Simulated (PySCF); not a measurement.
## Relaxation of singlet POI

These are results of PBE0 in PySCF with P def2-TZVP, O def2-TZVP, I def2-TZVP with ECP28; scalar-relativistic core potentials, no spin–orbit coupling; density-fitted integrals, not measurements. A (50,194) grid was used.

A start displaced from a saddle point along its imaginary mode, of Cs symmetry, held to at least that symmetry:

```xyz
3
charge 0 multiplicity 1, angstrom
P    -0.0940    0.0130   -1.8654
O     0.1189   -0.0164   -3.3188
I     0.0080   -0.0011    0.8736
```

Optimiser trace:
```json
{"step": "0", "E − E(last) (kJ/mol)": "153.01", "largest gradient (Eh/bohr)": "0.02203"}
{"step": "1", "E − E(last) (kJ/mol)": "110.61", "largest gradient (Eh/bohr)": "0.02794"}
{"step": "2", "E − E(last) (kJ/mol)": "75.20", "largest gradient (Eh/bohr)": "0.08315"}
{"step": "3", "E − E(last) (kJ/mol)": "28.75", "largest gradient (Eh/bohr)": "0.05496"}
{"step": "4", "E − E(last) (kJ/mol)": "15.33", "largest gradient (Eh/bohr)": "0.06906"}
{"step": "5", "E − E(last) (kJ/mol)": "6.50", "largest gradient (Eh/bohr)": "0.03468"}
{"step": "6", "E − E(last) (kJ/mol)": "0.64", "largest gradient (Eh/bohr)": "0.00843"}
{"step": "7", "E − E(last) (kJ/mol)": "0.09", "largest gradient (Eh/bohr)": "0.00294"}
{"step": "8", "E − E(last) (kJ/mol)": "0.01", "largest gradient (Eh/bohr)": "0.00100"}
{"step": "9", "E − E(last) (kJ/mol)": "0.00", "largest gradient (Eh/bohr)": "0.00016"}
```

It ends at Cs with P–I 2.470 Å, P–O 1.462 Å; I–P–O 110.4°. A frequency run shows a minimum. Other isomers or separated fragments may lie lower.

Cost: of two timed runs behind this (inputs of 3 atoms), the shorter took 11 s of wall time and the longer 20 s, on 4 threads (processor not recorded).
